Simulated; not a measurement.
Correlation energies from several functionals, in hartree. Species: K [Ar] 4s1; Cd [Kr] 4d10 5s2; Rn [Rn]; Rf2+ [Rn] 5f14 7s2. Calculated with a radial shooting solver on a logarithmic mesh with Libxc functionals: non-relativistic Kohn-Sham, exchange-only LDA, spin-polarised, spherical densities, point nucleus. Every spin shell is full or empty, so the densities are truly spherical. Functionals are evaluated on that one density, not self-consistently.

[
 {"functional": "PW92", "K": "-1.4867", "Cd": "-4.5479", "Rn": "-8.9884", "Rf2+": "-11.117"},
 {"functional": "VWN5", "K": "-1.4936", "Cd": "-4.5677", "Rn": "-9.0240", "Rf2+": "-11.160"},
 {"functional": "Wigner", "K": "-0.94673", "Cd": "-2.5592", "Rn": "-4.6449", "Rf2+": "-5.5501"},
 {"functional": "Chachiyo", "K": "-1.4606", "Cd": "-4.4868", "Rn": "-8.8918", "Rf2+": "-11.008"},
 {"functional": "PBE", "K": "-0.72852", "Cd": "-2.5306", "Rn": "-5.3191", "Rf2+": "-6.6899"},
 {"functional": "LYP", "K": "-0.78070", "Cd": "-2.4236", "Rn": "-4.6673", "Rf2+": "-5.7070"},
 {"functional": "P86", "K": "-0.83164", "Cd": "-2.8715", "Rn": "-5.9786", "Rf2+": "-7.4905"},
 {"functional": "OP (B88)", "K": "-0.75162", "Cd": "-2.3486", "Rn": "-4.5770", "Rf2+": "-5.6225"},
 {"functional": "TPSS", "K": "-0.73126", "Cd": "-2.5334", "Rn": "-5.3168", "Rf2+": "-6.6873"},
 {"functional": "revTPSS", "K": "-0.74869", "Cd": "-2.5661", "Rn": "-5.3626", "Rf2+": "-6.7348"},
 {"functional": "r2SCAN", "K": "-0.72849", "Cd": "-2.5543", "Rn": "-5.3653", "Rf2+": "-6.7704"},
 {"functional": "B95", "K": "-0.85230", "Cd": "-3.0745", "Rn": "-6.6031", "Rf2+": "-8.3963"},
 {"functional": "Tao-Mo", "K": "-0.67292", "Cd": "-2.4436", "Rn": "-5.2000", "Rf2+": "-6.5726"}
]

Run times: 4 timed runs behind this took 0.09 to 0.23 s of wall time each, on one thread (processor not recorded).
